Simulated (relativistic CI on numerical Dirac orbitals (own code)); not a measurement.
## Ac²²⁺: q coefficients and field-shift factors

Method of calculation: Dirac-Coulomb-Breit CI, orbitals from a KLI potential per configuration, derivatives by finite differences, unscaled Slater integrals, QED left out (own radial code, finite nucleus).

Configurations in the expansion (outside the closed core [Kr] 4d10): 4f¹⁴5s²5p⁵, 4f¹⁴5s5p⁶, 4f¹⁴5s²5p⁴5d, 4f¹⁴5s5p⁵5d, 4f¹⁴5s²5p⁴5f, 4f¹³5s²5p⁶. Double excitations out of closed p, d and f shells are left out; levels of such configurations are missing from the list, as are those of other unlisted configurations, and high levels can miss mixing partners.

With x = (α/α₀)² − 1 an excitation energy changes as ω = ω₀ + qx; K = 2q/ω₀ is the relative enhancement. Terms are leading LS components, so labels can repeat. The field-shift factor is F = δν/δ⟨r²⟩ for the transition from the lowest level.

Lowest level 4f¹⁴5s²5p⁵ ²P°3/2.

| Level | ω₀ (cm⁻¹) | q (cm⁻¹) | F (GHz/fm²) |
| --- | --- | --- | --- |
| 4f¹⁴5s²5p⁵ ²P°1/2 | 414869 | 569700 | -228 |
| 4f¹⁴5s²5p⁴5d ⁴D3/2 | 721457 | 29130 | 32.5 |
| 4f¹⁴5s²5p⁴5d ⁴D5/2 | 730970 | 36190 | 32.5 |
| 4f¹⁴5s²5p⁴5d ⁴P1/2 | 731517 | 50990 | -41.5 |
| 4f¹⁴5s²5p⁴5d ⁴F7/2 | 744648 | 31410 | 33.1 |
| 4f¹⁴5s²5p⁴5d ²D3/2 | 783229 | 35750 | 33.1 |
| 4f¹⁴5s²5p⁴5d ²F7/2 | 797770 | 100300 | 38.4 |
| 4f¹⁴5s²5p⁴5d ²P1/2 | 801451 | 198000 | -332 |
| 4f¹⁴5s²5p⁴5d ⁴F9/2 | 802331 | 99930 | 39.8 |
| 4f¹⁴5s²5p⁴5d ²D5/2 | 863839 | 103800 | 39.6 |
| 4f¹⁴5s²5p⁴5d ²D3/2 | 889233 | 119100 | 29.9 |
| 4f¹⁴5s²5p⁴5d ²D5/2 | 906628 | 128400 | 24.8 |
| 4f¹⁴5s5p⁶ ²S1/2 | 959317 | 564100 | -1520 |
| 4f¹⁴5s²5p⁴5d ⁴D1/2 | 1114372 | 601400 | -198 |
| 4f¹⁴5s²5p⁴5d ⁴D3/2 | 1136623 | 603400 | -194 |
| 4f¹⁴5s²5p⁴5d ⁴F5/2 | 1157802 | 597100 | -193 |
| 4f¹⁴5s²5p⁴5d ²G7/2 | 1163667 | 599200 | -194 |
| 4f¹⁴5s²5p⁴5d ⁴D7/2 | 1201382 | 672200 | -188 |
| 4f¹⁴5s²5p⁴5d ²P3/2 | 1219790 | 670100 | -188 |
| 4f¹⁴5s²5p⁴5d ²F5/2 | 1229422 | 671900 | -188 |
| 4f¹⁴5s²5p⁴5d ²G9/2 | 1231298 | 670900 | -187 |
| 4f¹⁴5s²5p⁴5d ²D5/2 | 1242299 | 633900 | -181 |
| 4f¹⁴5s²5p⁴5d ²P3/2 | 1244544 | 580900 | -179 |

At this charge energies of transitions that change n are usually good to better than 1 %, and those within a shell (Δn = 0) to a few per cent.

Question: Which transition from the lowest level has the largest |K|?

Answer: 4f¹⁴5s²5p⁵ ²P°1/2 at 414869 cm⁻¹, K = 2.75.
